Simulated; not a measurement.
Consider the substitution at a C–C bond: `BC(C)(C)F` + `OBS` → `CSBO` + `BC(C)F`.

Program: an electronic-structure code. Geometries: PBE0-D4/def2-TZVP. ΔE: electronic, gas phase. CBS: MP2 limit from def2 TZ/QZ plus the TZ coupled-cluster correction, frozen cores. Functionals use def2-TZVPP. One conformer a species, not always the lowest.

| level | ΔE (kcal/mol) |
| --- | --- |
| PBE0-D4 | 5.3 |
| LC-ωPBE | 5.6 |
| CCSD/def2-TZVPP | 6.9 |
| CCSD/CBS(def2) | 6.4 |

(1) What does CCSD(T)/CBS give? (An estimate is asked.)

Largest T1 diagnostic among the species: 0.013.

## Answers

(1) Computed: +6.4 kcal/mol. The listed levels differ from it by -1.1, -0.8, 0.5, 0.0 kcal/mol.

In def2-TZVPP, CCSD(T) changes the Hartree–Fock value by +1.3 kcal/mol (the triples alone add +0.0 kcal/mol) and MP2 changes it by +1.1 kcal/mol. The D4 term adds +0.7 kcal/mol with B3LYP and +0.4 kcal/mol with PBE0; it sums over pairs of atoms, weighted by their polarisabilities, and B3LYP, whose exchange is more repulsive, gets the larger term.

B3LYP here is the variant with VWN-RPA as its local correlation; programs differ in this.

CCSD(T)/CBS has its own doubt, a few kJ/mol and more with outer-core shells, so smaller differences from it don't rank the levels.

Wall times of runs on species here (6 to 13 atoms): PBE0-D4/def2-TZVPP single point (4 runs), 0.85 to 2.9 s each; PBE0-D4/def2-TZVP vibrational analysis (4 runs), 20 s to 2.8 min each. They ran on 2 to 4 threads of Arm Neoverse V1 or Arm Neoverse V2 (where recorded). Some hosts were shared, so the times are rough. The program was a development build.
